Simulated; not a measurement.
Sb+, configuration [Kr] 4d10 5s2 5p2 (the NIST ground configuration). Method: Dirac Kohn-Sham, PBE, spin-unpolarised, spherical densities, finite nucleus; open shells are shared between the two j in proportion to 2j + 1; Fermi nuclear charge, rms radius 4.6802 fm; computed with a radial shooting solver on a logarithmic mesh with Libxc functionals.

Unscreened Slater integrals over Kohn-Sham orbitals (hartree). Large and small components are both included.

F0(5p3/2,5p3/2): 0.33381
F2(5p3/2,5p3/2): 0.17850
F0(5p3/2,5p1/2): 0.34011
G2(5p3/2,5p1/2): 0.18118
F0(5p3/2,5s1/2): 0.36752
G1(5p3/2,5s1/2): 0.23566
F0(5p3/2,4d5/2): 0.42190
F2(5p3/2,4d5/2): 0.10913
G1(5p3/2,4d5/2): 0.035763
G3(5p3/2,4d5/2): 0.031876
F0(5p1/2,5p1/2): 0.34689
F0(5p1/2,5s1/2): 0.37657
G1(5p1/2,5s1/2): 0.24925
F0(5p1/2,4d5/2): 0.43694
G3(5p1/2,4d5/2): 0.036236
F0(5s1/2,5s1/2): 0.41735
F0(5s1/2,4d5/2): 0.51205
G2(5s1/2,4d5/2): 0.067816
F0(4d5/2,4d5/2): 0.87539
F2(4d5/2,4d5/2): 0.43994
F4(4d5/2,4d5/2): 0.29014

Run time: the calculation behind this took 0.17 s (wall time) on one thread of Arm Neoverse N1. The host was shared with other jobs.
